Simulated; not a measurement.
Consider the cleavage of the Si–Si bond: `CS[SiH2][SiH3]` + `OB[SiH3]` → `[SiH3]BO[SiH3]` + `CS[SiH3]`.

Calculated with an electronic-structure code (gas phase, PBE0-D4/def2-TZVP geometries, no zero-point term in ΔE). CCSD(T)/CBS adds triple-zeta CCSD(T) − MP2 to the extrapolated MP2 energy (def2 sets, frozen cores). DFT in def2-TZVPP. B3LYP here is the variant with VWN-RPA as its local correlation; programs differ in this. One conformer a species, not always the lowest.

`CS[SiH2][SiH3]`:

Cartesian coordinates in Å:
```
C -0.559 -0.232 -2.501
S -1.217 -0.173 -0.809
Si 0.590 0.078 0.286
Si 0.017 0.183 2.551
H 0.120 -1.076 -2.626
H -0.048 0.697 -2.753
H -1.411 -0.361 -3.167
H 1.520 -1.059 0.027
H 1.293 1.322 -0.141
H -0.899 1.328 2.796
H -0.654 -1.075 2.970
H 1.248 0.367 3.366
```

`OB[SiH3]`:

Cartesian coordinates in Å:
```
O -0.503 0.191 -1.753
B -0.535 -0.403 -0.540
Si 0.625 0.322 0.955
H -1.085 -0.220 -2.399
H -1.256 -1.356 -0.371
H 1.541 -0.749 1.443
H -0.234 0.717 2.109
H 1.447 1.498 0.557
```

`[SiH3]BO[SiH3]`:

Cartesian coordinates in Å:
```
Si -1.486 0.313 1.733
B -0.516 0.318 -0.051
O 0.661 -0.325 -0.194
Si 1.682 -0.506 -1.492
H -0.776 -0.449 2.797
H -2.848 -0.272 1.563
H -1.673 1.716 2.205
H -0.980 0.897 -1.005
H 2.998 0.060 -1.114
H 1.128 0.204 -2.673
H 1.810 -1.955 -1.769
```

`CS[SiH3]`:

Cartesian coordinates in Å:
```
C 0.086 1.412 -0.567
S 0.409 0.672 1.060
Si -0.063 -1.350 0.611
H 0.741 0.988 -1.328
H 0.295 2.477 -0.475
H -0.956 1.281 -0.858
H 0.153 -2.118 1.862
H 0.811 -1.877 -0.471
H -1.477 -1.484 0.166
```

Q: Is it downhill or uphill in electronic energy at CCSD(T)/CBS, and by how much? (An estimate is asked.)

A: Computed: Downhill: ΔE = -0.81 eV.

Q: What do these levels give: PBE-D4, PBE0-D4, B3LYP-D4, ωB97M-V, B2PLYP, PBE, HF/def2-TZVPP, MP2/def2-TZVPP, MP2/def2-QZVPP, SCS-MP2/def2-QZVPP, MP2/CBS(def2), CCSD/CBS(def2)? (Estimate.)

A: the program gave: PBE-D4 -0.54, PBE0-D4 -0.61, B3LYP-D4 -0.80, ωB97M-V -0.83, B2PLYP -0.86, PBE -0.55, HF/def2-TZVPP -1.09, MP2/def2-TZVPP -0.87, MP2/def2-QZVPP -0.88, SCS-MP2/def2-QZVPP -0.93, MP2/CBS(def2) -0.87, CCSD/CBS(def2) -0.84 eV.

Largest T1 diagnostic among the species: 0.014.

From PBE to PBE0 (25 % exact exchange), in def2-TZVPP and without D4, ΔE moves by −0.08 eV. In def2-TZVPP, CCSD(T) changes the Hartree–Fock value by +0.29 eV (the triples alone add +0.04 eV) and MP2 changes it by +0.22 eV.

Wall times of runs on species here (8 to 12 atoms): PBE-D4/def2-TZVPP single point (4 runs), 1.1 to 3.6 s each; B3LYP-D4/def2-TZVPP single point (4 runs), 1.9 to 7 s each; B97M-V/def2-TZVPP single point (3 runs), 4.4 to 14 s each; MP2/def2-QZVPP single point (4 runs), 6.5 to 32 s each; PBE0-D4/def2-TZVP relaxation (4 runs), 6.5 s to 2 min each; CCSD(T)/def2-TZVPP single point (4 runs), 16 s to 9.7 min each. They ran on 2 to 4 threads of Arm Neoverse V1 or Arm Neoverse V2. The hosts were shared, so the times are rough. The program was a development build.
